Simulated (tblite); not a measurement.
C6H14O2Si.
Structure used (GFN2-xTB), in Å, numbered top down from 1:
```
atom  x, y, z in Å
C1     2.4476   -0.5635   -1.1357
C2     1.5597    0.1677   -0.1281
C3     2.2224    0.2389    1.2434
O4     0.3158   -0.5143    0.0411
C5    -0.6945   -0.1459   -0.8387
C6    -1.9288   -0.9844   -0.4970
C7    -2.5504   -0.3592    0.7528
Si8   -2.0570    1.4715    0.5560
O9    -1.0273    1.2071   -0.6945
H10    1.9594   -0.6257   -2.1058
H11    3.3884   -0.0328   -1.2546
H12    2.6482   -1.5729   -0.7847
H13    1.3515    1.1848   -0.4879
H14    3.1743    0.7581    1.1724
H15    1.5774    0.7677    1.9399
H16    2.3892   -0.7666    1.6209
H17   -0.3781   -0.2789   -1.8875
H18   -1.6328   -2.0219   -0.3491
H19   -2.6214   -0.9236   -1.3368
H20   -3.6191   -0.5551    0.7973
H21   -2.0999   -0.7917    1.6447
H22   -1.3531    2.0031    1.7210
H23   -3.0763    2.3645    0.0210
```

Method: GFN2-xTB as coded in tblite; computed harmonic values from a numerical Hessian at the method's own geometry, unscaled. Against measured fundamentals such values can be off by several per cent, at times by over 20. Modes of hydrogen on silicon can be 10 to 20 % off. One conformer, not necessarily the lowest.

Harmonic wavenumbers (cm⁻¹): 38.2, 55.2, 102.8, 116.2, 172.5, 185.8, 219.3, 290.2, 378.1, 415.3, 428.9, 452.5, 472.3, 556.1, 585.8, 660.5, 704.8, 721.9, 776.4, 795.4, 818.6, 873.3, 908.7, 936.4, 947.6, 959.0, 971.3, 1019.4, 1050.3, 1094.9, 1135.4, 1143.0, 1157.1, 1172.7, 1185.1, 1254.8, 1278.5, 1307.9, 1308.6, 1316.0, 1333.2, 1391.6, 1403.2, 1458.6, 1474.1, 1479.3, 1487.0, 1489.1, 1500.1, 2273.7, 2319.0, 2828.8, 2887.9, 2987.6, 3001.8, 3008.0, 3018.4, 3032.3, 3040.6, 3040.8, 3045.0, 3045.8, 3048.6.

A = 2525, B = 876.4, C = 802.1 MHz; mass 146.076 u (most abundant isotopes); point group C1, symmetry number 1.

**Question.** Zero-point energy?

**Answer.** ½Σν̃ = 41781 cm⁻¹ = 119.46 kcal/mol.

**Question.** Entropy at 500 K, 1 bar (ideal gas, RRHO, classical rotation)?

**Answer.** Translation 43.44, rotation 31.12, vibration 57.11: S = 131.7 cal/(mol K).

**Question.** And Cp and H(500 K) − H(0)?

**Answer.** Cp = 66.68 cal/(mol K), of which vibrations give 58.73 (their classical limit is 63 R = 125.2); H(500 K) − H(0) = 18.73 kcal/mol without the zero-point energy, 14.75 from vibrations.

**Question.** What must be added to the electronic energy to get the Gibbs energy at 500 K and 1 bar?

**Answer.** ZPE + [H(500 K) − H(0)] − T·S = 119.46 + 18.73 − 65.84 = 72.35 kcal/mol.

**Question.** Blend soft modes into free rotors: weight 1/[1 + (100 cm⁻¹/ν̃)⁴] for the oscillator and the rest for a rotor with moment μB/(μ + B), μ = h/(8π²ν), B = 10⁻⁴⁴ kg m². What vibrational entropy results?

**Answer.** 52.61 cal/(mol K) in place of 57.11, which changes −T·S at 500 K by +2.25 kcal/mol.

Hindered rotation and anharmonicity are outside this model. Other conformers, if any are populated, would add a mixing term that is left out. The structure is chiral; the term R ln 2 for an equal mix with its mirror image is left out.

Cost: the GFN2-xTB harmonic vibrations run behind this (23 atoms in its input) took 0.9 s of wall time on one thread of Arm Neoverse V2. The host was shared with other jobs.
